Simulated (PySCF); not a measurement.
Someone meant to run SVWN5/cc-pVDZ run with PySCF on BF3, charge +1, doublet, at a GFN2-xTB geometry (a state made from the parent by changing its charge; the spin is typed, not shown lowest).

Here is a job for PySCF.
```python
from pyscf import gto, scf, dft

mol = gto.M(
    atom='''
B     0.02352184   -0.01117286    0.01055355
F    -1.11173673   -0.66659873   -0.01863019
F    -0.01440353    1.20151482   -0.48663557
F     1.11307256   -0.52870895    0.49940267
''',
    basis='cc-pvdz',
    charge=1,
    spin=3,
    verbose=4,
)

mf = dft.UKS(mol)
mf.xc = 'lda,vwn'
mf.kernel()
mf.analyze()
```

It wrote (shortened):

```
spin_pop of  2 F 2s        0.00450
spin_pop of  2 F 3s       -0.00001
spin_pop of  2 F 2px       0.30689
spin_pop of  2 F 2py       0.01061
spin_pop of  2 F 2pz       0.05803
spin_pop of  2 F 3px       0.00129
spin_pop of  2 F 3py       0.00066
spin_pop of  2 F 3pz       0.00126
spin_pop of  2 F 3dxy      0.00006
spin_pop of  2 F 3dyz      0.00008
spin_pop of  2 F 3dz^2     0.00007
spin_pop of  2 F 3dxz      0.00001
spin_pop of  2 F 3dx2-y2    0.00001
spin_pop of  3 F 1s       -0.00000
spin_pop of  3 F 2s        0.00438
spin_pop of  3 F 3s       -0.00001
spin_pop of  3 F 2px       0.11210
spin_pop of  3 F 2py       0.30566
spin_pop of  3 F 2pz       0.49870
spin_pop of  3 F 3px       0.00073
spin_pop of  3 F 3py       0.00115
spin_pop of  3 F 3pz       0.00139
spin_pop of  3 F 3dxy      0.00008
spin_pop of  3 F 3dyz      0.00004
spin_pop of  3 F 3dz^2     0.00015
spin_pop of  3 F 3dxz      0.00018
spin_pop of  3 F 3dx2-y2    0.00004
 ** Mulliken Spin Density (per atom)  **
spin density of  0 B =      0.80431
spin density of  1 F =      0.88767
spin density of  2 F =      0.38345
spin density of  3 F =      0.92458
 ** Mulliken pop alpha/beta on meta-lowdin orthogonal AOs **
 ** Mulliken pop       alpha | beta **
In total            17.00000 | 14.00000
 ** Mulliken atomic charges   ( Nelec_alpha | Nelec_beta ) **
charge of  0B =      0.26838  (     2.76796      1.96365 )
charge of  1F =      0.39351  (     4.74708      3.85941 )
charge of  2F =     -0.11250  (     4.74797      4.36453 )
charge of  3F =      0.45061  (     4.73698      3.81240 )

WARN: System has nonzero charge 1; the dipole moment is origin-dependent.
Location of origin: [0. 0. 0.]

Dipole moment(X, Y, Z, Debye):  0.39910, -3.03550,  1.23598
```

### Question
Diagnose this run.

### Answer
The spin was typed as 3, another state of the same parity. The run doesn't converge: `SCF not converged.`. Mend: spin=1.
```diff
     charge=1,
-    spin=3,
+    spin=1,
 )
```
The mended run converges to -321.86623 Eh.
